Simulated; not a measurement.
An elementary step

Start structure (Si2H4SF2, singlet), relaxed at PBE0-D4/def2-TZVP:

```xyz
9
angstrom
Si -0.7101 0.3425 0.6287
Si 0.9201 -1.0286 -0.3295
S -1.5919 1.7214 -0.7165
H -0.4038 2.2777 -1.0135
F -1.9290 -0.5115 1.1880
F -0.0736 1.1062 1.8717
H 1.9473 -0.1507 -0.9496
H 1.5556 -1.8913 0.6992
H 0.2854 -1.8657 -1.3784
```

The step: Si₂H₄SF₂ ([F][Si]([F])([SiH3])[SH]) → Si₂H₂SF₂ ([F][Si]1([F])[SiH2][S]1) + H₂; bonds formed: Si2–S3, H4–H7; bonds broken: Si2–H7, S3–H4. Basis: def2-TZVPP and def2-QZVPP; cores frozen in the correlated methods. Extrapolation: Hartree–Fock as exp(−7.88 √X), correlation as X^−2.97. Energies below are by CCSD(T) at an estimated basis limit (MP2 extrapolated from triple and quadruple zeta, plus CCSD(T) − MP2 in triple zeta).

Task: What are the electronic barrier and the energy of the step, from the start structure to the end structure? (Judge from chemistry; the value comes from the calculation.)

Result: Computed: Barrier 2.356 eV; step energy 0.860 eV (uphill); reverse barrier, their difference, 1.496 eV. Barrier and step energy count from the start structure, the reverse barrier from the end structure.

The saddle point: One imaginary mode of 288i cm⁻¹.
```
  pair  start (Å)  saddle (Å)  end (Å)
Si2–S3       3.74        2.98     2.20
 H4–H7       3.38        0.78     0.75
Si2–H7       1.49        2.00     3.91
 S3–H4       1.35        2.46     3.16
```

Zero-point energy (harmonic, PBE0-D4): ZPE is 1.116 eV at the start and 1.076 eV at the saddle, so the barrier goes from 2.356 to 2.316 eV.

First-order rate constant out of the start structure at 498 K by transition-state theory, with harmonic vibrational free energies alone and no tunnelling: ΔA‡ = 2.381 eV, so k = (kB T/h) exp(−ΔA‡/kB T) ≈ 10^-11 s⁻¹ (an order of magnitude at best: rotation, the number of equivalent paths and anharmonicity are left out).

T1 diagnostic: at most 0.017.

Labels in which every atom is bracketed show which atoms are joined, not bond orders.

For scale, one of the runs: CCSD(T)/def2-TZVPP, 244 basis functions, launched by `dft run in.yaml --threads 4 --pin off --events-out ev --progress --plain --max-ram 9574MiB`. Time: 2.3 min of wall clock on 4 CPU threads of an Arm Neoverse V2; the host was shared. Peak host memory: 4.6 GiB.
